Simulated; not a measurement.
The aim was a calculation of BCl3 (SMILES ClB(Cl)Cl), singlet, at a GFN2-xTB geometry with MP2/6-31G.

Here is a job for the program.
Input:
```yaml
crystal:
  periodic: [true, true, true]
  atoms:
    - {symbol: B, position_ang: [-0.00012924, 0.00017465, -0.01065182]}
    - {symbol: Cl, position_ang: [0.02666439, 1.72290836, 0.02897049]}
    - {symbol: Cl, position_ang: [1.47887022, -0.88426276, -0.03139692]}
    - {symbol: Cl, position_ang: [-1.50549659, -0.83869697, 0.00555932]}
basis:
  gaussian:
    orbitals: 6-31G
magnetization: {spin_polarized: false}
correlation: {method: mp2}
```

The log (banner, timings and long lists left out):

```
Error: YAML parse error: error: line 2 column 3: crystal: missing field `lattice` (a structure is typed as `lattice` and `atoms`, a molecule's as `atoms` in Å alone, or read from a run's directory, `checkpoint`)
 --> <input>:2:3
  |
1 | crystal:
2 |   periodic: [true, true, true]
  |   ^ crystal: missing field `lattice` (a structure is typed as `lattice` and `atoms`, a molecule's as `atoms` in Å alone, or read from a run's directory, `checkpoint`)
3 |   atoms:
4 |     - {symbol: B, position_ang: [-0.00012924, 0.00017465, -0.010651…
  |
```

Problem. Diagnose this run.

Solution. periodic was left true beside a Gaussian basis. The program stops before any SCF cycle: `Error: YAML parse error: error: line 2 column 3: crystal: missing field 'lattice' (a structure is typed as 'lattice' and 'atoms', a molecule's as 'atoms' in Å alone, or read from a run's directory, 'checkpoint')`. Mend: periodic: [false, false, false].
```diff
 crystal:
-  periodic: [true, true, true]
+  periodic: [false, false, false]
   atoms:
```
The mended run converges to -1403.33983 Eh.
